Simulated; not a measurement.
Reactions of `C[CH](C)[GeH2][CH](C)C`.

Computed with an electronic-structure code on PBE0-D4/def2-TZVP structures; ΔE is electronic, products minus reactants. CBS: MP2 limit from def2 TZ/QZ plus the TZ coupled-cluster correction, frozen cores. This one scheme is used for every species, atoms too. For atomizations the MP2-based limit and the directly extrapolated one differ by several kJ/mol either way, and by 10 to 25 for some Ge, Se and Sn compounds, so smaller differences from it don't rank the levels. Functionals use def2-TZVPP. Open shells (•) are unrestricted, without spin–orbit coupling. Spin–orbit coupling would lower the free atoms: a little for C; clearly for Ge. Bonds to Ge are less sure, by a few kJ/mol each and by 10 to 20 or more in all where they break to atoms, as the def2 sets lack core-valence functions. Scalar relativity is left out up to krypton. One conformer a species, not always the lowest.

```
                                                                         reaction  CCSD(T)/CBS(def2) (kJ/mol)
                       `C[CH](C)[GeH2][CH](C)C` + H₂ → `C[CH](C)[GeH3]` + propane                         -38
       `C[CH](C)[GeH2][CH](C)C` + acetic acid → `CC(=O)OC(C)C` + `C[CH](C)[GeH3]`                          37
                               `C[CH](C)[GeH2][CH](C)C` → `CC(C)C(C)C` + `[GeH2]`                         167
   `C[CH](C)[GeH2][CH](C)C` + `CCCCC(=O)O` → `CCCCC(=O)OC(C)C` + `C[CH](C)[GeH3]`                           ?
                             `C[CH](C)[GeH2][CH](C)C` → propane + `C[CH](C)[GeH]`                         146
`C[CH](C)[GeH2][CH](C)C` + `[OH][Ge][Cl]` → `CC(C)[O][Ge][Cl]` + `C[CH](C)[GeH3]`                          52
         `C[CH](C)[GeH2][CH](C)C` + `OB(O)Cl` → `CC(C)OB(O)Cl` + `C[CH](C)[GeH3]`                           ?
                                    `C[CH](C)[GeH2][CH](C)C` → 6 C• + Ge• + 16 H•                        8682
                            `C[CH](C)[GeH2][CH](C)C` → `C[CH](C)[GeH3]` + propene                           ?
```

(1) Fill in the missing values. (Estimate.)

Largest T1 diagnostic: 0.015, for `CC(=O)O`.

Results:

(1) Computed: `C[CH](C)[GeH2][CH](C)C` + `CCCCC(=O)O` → `CCCCC(=O)OC(C)C` + `C[CH](C)[GeH3]`: +38.1 kJ/mol; `C[CH](C)[GeH2][CH](C)C` + `OB(O)Cl` → `CC(C)OB(O)Cl` + `C[CH](C)[GeH3]`: +44.9 kJ/mol; `C[CH](C)[GeH2][CH](C)C` → `C[CH](C)[GeH3]` + propene: +117.0 kJ/mol.

Wall times of runs on species here (2 to 26 atoms): PBE0-D4/def2-TZVPP single point (16 runs), 0.05 to 10 s each on 2 to 4 threads, plus one NVIDIA H100 GPU for 7 of the runs; CCSD(T)/def2-TZVPP single point (16 runs), 0.1 s to 2.5 min each on 2 to 4 threads, plus one NVIDIA H100 GPU for 8 of the runs; PBE0-D4/def2-TZVP relaxation (16 runs), 0.15 to 94 s each on 2 to 4 threads, plus one NVIDIA H100 GPU for 7 of the runs; PBE0-D4/def2-TZVP vibrational analysis (9 runs), 0.15 s to 12 min each on 2 to 4 threads. They ran on AMD EPYC 7R13 or Arm Neoverse V2 (where recorded). Some hosts and some GPUs were shared, so the times are rough. The program was a development build.
